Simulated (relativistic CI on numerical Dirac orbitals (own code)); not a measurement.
Method of calculation: Dirac-Coulomb-Breit CI, orbitals from a KLI potential per configuration, a model potential for QED, unscaled Slater integrals (own radial code, finite nucleus).

Configurations in the expansion (outside the closed core [Ar] 3d10): 4s2.4p6.4d8, 4s2.4p6.4d7.4f, 4s2.4p5.4d9, 4s2.4p5.4d8.4f, 4s.4p6.4d9, 4s.4p6.4d8.4f, 4s2.4p6.4d7.5s, 4s2.4p6.4d6.4f.5s, 4s2.4p6.4d7.5p, 4s2.4p5.4d8.5s, 4s2.4p6.4d7.5f, 4s2.4p6.4d6.5s.5p, 4p6.4d9.4f, 4s.4p6.4d7.4f.5s, 4s2.4p5.4d8.5d, 4s2.4p6.4d7.6p, 4s.4p6.4d8.5p, 4s2.4p5.4d8.5g, 4s2.4p6.4d7.6f, 4p6.4d9.5p, 4s2.4p5.4d8.6s, 4p6.4d8.4f.5s, 4s2.4p6.4d7.7p, 4p6.4d10, 4p5.4d10.4f, 4p6.4d9.5s, 4p5.4d10.5s, 4p5.4d9.4f.5s. Double excitations out of closed p, d and f shells are left out; levels of such configurations are missing from the list, as are those of other unlisted configurations, and high levels can miss mixing partners. These lack a partner that the ground configuration has and come out too high: 4s2.4p5.4d8.5d, 4s2.4p5.4d8.5g, 4s2.4p5.4d8.6s.

At this charge energies of transitions that change n are usually good to better than 1 %, and those within a shell (Δn = 0) to a few per cent.

Outline of the computed level scheme of Es LVI. Lowest level of each configuration: 4s2.4p6.4d8 3F_4 at 0.000 eV; 4s2.4p6.4d7.4f 3G°_4 at 311.912 eV; 4s2.4p5.4d9 3F°_4 at 346.365 eV.

Some strong electric-dipole decays among the lowest 45 levels: 4s2.4p6.4d7.4f 3G°_5 → 4s2.4p6.4d8 3F_4 (6.9e+11 s⁻¹); 4s2.4p6.4d7.4f 3D°_2 → 4s2.4p6.4d8 1D_2 (6.1e+11 s⁻¹); 4s2.4p5.4d9 3F°_4 → 4s2.4p6.4d8 3F_4 (5.6e+11 s⁻¹); 4s2.4p6.4d7.4f 3G°_3 → 4s2.4p6.4d8 1D_2 (4.5e+11 s⁻¹); 4s2.4p5.4d9 3D°_3 → 4s2.4p6.4d8 3F_4 (2.8e+11 s⁻¹); 4s2.4p5.4d9 3D°_3 → 4s2.4p6.4d8 1D_2 (2.3e+11 s⁻¹); 4s2.4p6.4d7.4f 3G°_3 → 4s2.4p6.4d8 3F_4 (2.1e+11 s⁻¹); 4s2.4p6.4d7.4f 3P°_1 → 4s2.4p6.4d8 1D_2 (1.6e+11 s⁻¹).

LS names give the leading component of a level, which can be under half, so a name can repeat, a term be missing and a line seem to break the LS rules.

The run behind this needed 5.5 s (wall time) on one thread of Arm Neoverse V2. The host was shared with other jobs, which can slow a run.
